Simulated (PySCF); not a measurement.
CH6AlO4Si (SMILES [CH3][Al][O][Si](O)(O)O), doublet, geometry from GFN2-xTB (such geometries of metal compounds can be far from the true shape) (the spin is typed, not shown lowest).

Input for PySCF:
```python
from pyscf import gto, scf, dft

mol = gto.Mole()
mol.atom = '''
    Al   -0.855922    1.614035    1.172263
    C    -2.884066    1.744809    1.238651
    H    -3.344572    0.872866    1.710662
    H    -3.329378    1.847849    0.245586
    H    -3.171159    2.622975    1.821002
    O     0.009935    0.450993    0.327011
    Si    0.767371   -0.730011   -0.524376
    O     0.592605   -2.150064    0.233932
    O     2.344548   -0.388112   -0.655968
    O     0.128881   -0.842499   -2.008105
    H    -0.264083   -2.565484    0.221800
    H     2.884467   -0.427051    0.127570
    H     0.305172   -0.144860   -2.631644
'''
mol.basis = 'def2-svp'
mol.charge = 0
mol.spin = 1
mol.verbose = 4
mol.build()

mf = dft.UKS(mol)
mf.xc = 'b3lyp'
mf = mf.density_fit(auxbasis='def2-universal-jkfit')
mf.kernel()
```

### Question
Give the dipole moment at the level PySCF with DF-B3LYP/def2-SVP.

### Answer
1.37 D

### Question
What total energy does DF-B3LYP/def2-SVP give?

### Answer
-874.3526 Eh

### Question
What is the computed number of basis functions (DF-B3LYP/def2-SVP)?

### Answer
136

### Question
Estimate the nuclear repulsion energy that DF-B3LYP/def2-SVP returns for this input.

### Answer
450.3121 Eh

### Question
Predict the <S^2> from DF-B3LYP/def2-SVP.

### Answer
0.752

These values belong to the state on which the SCF converged, which isn't shown to be the lowest.
